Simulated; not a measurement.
Program: an electronic-structure code.

Input:

```yaml
crystal:
  periodic: [false, false, false]
  atoms:
    - { symbol: "N", position_ang: [0.845859, -0.525545, 1.282123] }
    - { symbol: C, position_ang: [-0.135538, -0.192112, 0.443474] }
    - { symbol: O, position_ang: [0.066186, 0.269167, -0.684419] }
    - { symbol: Al, position_ang: [-1.546834, 0.78004, -1.973969] }
    - { symbol: F, position_ang: [-0.432986, 1.271915, -3.149402] }
    - { symbol: H, position_ang: [1.812804, -0.400371, 0.994859] }
    - { symbol: H, position_ang: [0.647361, -0.901868, 2.201652] }
    - { symbol: H, position_ang: [-1.164653, -0.358325, 0.829982] }
magnetization:
  spin_polarized: true
basis:
  gaussian: { orbitals: def2-SVP }
hamiltonian:
  xc: r2scan
neb:
  order_check: false
  images: 7
  f_tol: 0.05
  max_iterations: 8
  initial_path: linear
  final_atoms:
    - { symbol: "N", position_ang: [0.19724871, 0.27161285, 1.09481088] }
    - { symbol: C, position_ang: [-0.68795737, -1.41754054, -2.01548121] }
    - { symbol: O, position_ang: [0.08121899, -1.88059065, -1.3167376] }
    - { symbol: Al, position_ang: [-1.02919924, 1.60209823, -0.2658906] }
    - { symbol: F, position_ang: [0.22450498, 1.22702139, -1.37889763] }
    - { symbol: H, position_ang: [1.07413616, 0.17293442, 0.57433416] }
    - { symbol: H, position_ang: [0.41197178, 0.63821336, 2.02498747] }
    - { symbol: H, position_ang: [-0.17972503, -0.67084806, 1.22717451] }
  optimiser: cg
```

Launched with:

```bash
$ dft run input.yaml --threads 2 --pin off --max-ram 3072MiB --backend cpu --events-out ev --progress --plain --runs-dir out
```

Task: Does this input run?

Result: The program refused the input.

```
Error: YAML parse error: error: line 33 column 14: unknown variant `cg`, expected one of quadratic_models, fire, lbfgs
  --> <input>:33:14
   |
31 |     - { symbol: H, position_ang: [0.41197178, 0.63821336, 2.02498747] }
32 |     - { symbol: H, position_ang: [-0.17972503, -0.67084806, 1.22717451] }
33 |   optimiser: cg
   |              ^ unknown variant `cg`, expected one of quadratic_models, fire, lbfgs
```

Run time: the r2SCAN/def2-SVP path search behind this (8 atoms in its input) lasted 0.02 s of wall time on 2 threads of AMD EPYC 9R45 (Zen 5). The host was shared, so the time is rough. The program was a development build.
